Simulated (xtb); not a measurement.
C5H9NO, charge +1, doublet, at a GFN2-xTB geometry (a state made from the parent by changing its charge; the spin is typed, not shown lowest), atoms displaced at random by about 0.06 Å a coordinate; GFN2-xTB run with xtb.

A correct input:

Input for xtb:
```
$ xtb mol.xyz --gfn 2 --chrg 1 --uhf 1 --opt --json

# file mol.xyz
16

C      2.15114165    -0.14572103     0.00650791
N      0.63621728     0.15362627     0.05243547
C      0.27513460     1.20286994    -0.82668126
C     -1.40591352     0.97593999    -0.78114674
C     -1.55815633    -0.11585535     0.15425981
C     -0.23282057    -0.73479073     0.48746571
O      0.10086533    -1.62542488     1.16149667
H      2.67218942     0.73653243    -0.07959889
H      2.31367947    -0.79029862    -0.70887817
H      2.30822184    -0.66473998     0.91272752
H      0.53841082     1.24048168    -1.91006920
H      0.38761310     2.23883127    -0.27585902
H     -1.79141516     1.81151990    -0.61218062
H     -1.69148447     0.66383990    -1.91205471
H     -1.97325336     0.20122076     1.12144842
H     -2.22438976    -0.79658888    -0.20350552
```

It converges to -21.81898 Eh.

Edit:
```diff
-$ xtb mol.xyz --gfn 2 --chrg 1 --uhf 1 --opt --json
+$ xtb mol.xyz --gfn 2 --chrg 1 --uhf 1 --opt --optimise --json
```

Question: What happens when this is run?

Answer: An option is misspelt. The program ignores the option; the run is otherwise unchanged.

Edit:
```diff
-$ xtb mol.xyz --gfn 2 --chrg 1 --uhf 1 --opt --json
+$ xtb mol.xyz --gfn 3 --chrg 1 --uhf 1 --opt --json
```

Question: What does the program do after this edit?

Answer: --gfn 3 names no method. The program accepts it and gives the same energy as the correct input, -21.81898 Eh, so here the slip does no harm.

Edit:
```diff
-$ xtb mol.xyz --gfn 2 --chrg 1 --uhf 1 --opt --json
+$ xtb mol.xyz --gfn 2 --chrg 1 --uhf 1 --opt --iterations 3 --json
```

Question: What happens when this is run?

Answer: --iterations 3 is too few SCF cycles. The run doesn't converge: `-1- scf: Self consistent charge iterator did not converge`.
